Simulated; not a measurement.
[Co(H2O)4(acac)]2+ (C₅H₁₅CoO₆²⁺). The state is a quintet with charge 2. Geometry r2SCAN-D4/def2-SVP; atoms count from 1.

```tsv
atom	x (Å)	y (Å)	z (Å)
Co1	1.204	0.282	-0.151
O2	1.610	-1.150	-1.634
H3	1.091	-1.283	-2.444
H4	2.036	-2.001	-1.443
O5	1.270	1.893	1.196
H6	1.672	1.801	2.075
H7	0.626	2.617	1.264
O8	0.084	-0.873	0.951
C9	-1.167	-1.073	0.999
C10	-1.711	-2.049	1.981
C11	-2.068	-0.366	0.129
C12	-1.642	0.597	-0.840
C13	-2.635	1.286	-1.706
O14	-0.407	0.869	-0.981
H15	-2.387	-2.764	1.484
H16	-0.905	-2.585	2.496
H17	-2.328	-1.516	2.728
H18	-3.139	-0.575	0.214
H19	-3.464	1.689	-1.103
H20	-3.087	0.554	-2.400
H21	-2.162	2.086	-2.288
O22	2.617	1.367	-1.140
H23	2.841	2.289	-0.935
H24	2.986	1.152	-2.012
O25	2.752	-0.561	0.995
H26	3.711	-0.449	0.893
H27	2.603	-1.237	1.675
```

Single mean-field runs in def2-TZVP are fitted with def2-universal-jkfit.

(1) Estimate the Mulliken populations from the PBE0/def2-TZVP orbitals of the program.

(2) Where does the spin sit?

(3) And the Mayer bond orders between heavy atoms (over 0.3)?

## Answers

(1) 
```
atom  charge (e)  spin (α − β)  d electrons
 Co1        0.78          2.87         7.31
  O2       -0.60          0.03            –
  H3        0.39          0.00            –
  H4        0.39          0.00            –
  O5       -0.61          0.02            –
  H6        0.39          0.00            –
  H7        0.39          0.00            –
  O8       -0.30          0.25            –
  C9        0.33         -0.08            –
 C10       -0.38          0.01            –
 C11       -0.17          0.67            –
 C12        0.32         -0.09            –
 C13       -0.38          0.01            –
 O14       -0.31          0.27            –
 H15        0.20          0.00            –
 H16        0.18          0.00            –
 H17        0.20          0.00            –
 H18        0.23         -0.02            –
 H19        0.19          0.00            –
 H20        0.20          0.00            –
 H21        0.19          0.00            –
 O22       -0.60          0.03            –
 H23        0.40          0.00            –
 H24        0.40          0.00            –
 O25       -0.62          0.02            –
 H26        0.39          0.00            –
 H27        0.40          0.00            –
```
Mulliken values depend strongly on the basis.

(2) Summed by element: Co 2.87, O 0.63, H -0.01, C 0.52, of 4 unpaired in all. Largest on single atoms: Co1 2.87, C11 0.67, O14 0.27.

(3) Co1–O8 0.48 (1.95 Å); Co1–O14 0.55 (1.90 Å); Co1–O22 0.34 (2.04 Å); O8–C9 1.55 (1.27 Å); C9–C10 1.05 (1.49 Å); C9–C11 1.14 (1.44 Å); C11–C12 1.16 (1.43 Å); C12–C13 1.05 (1.49 Å); C12–O14 1.49 (1.27 Å).
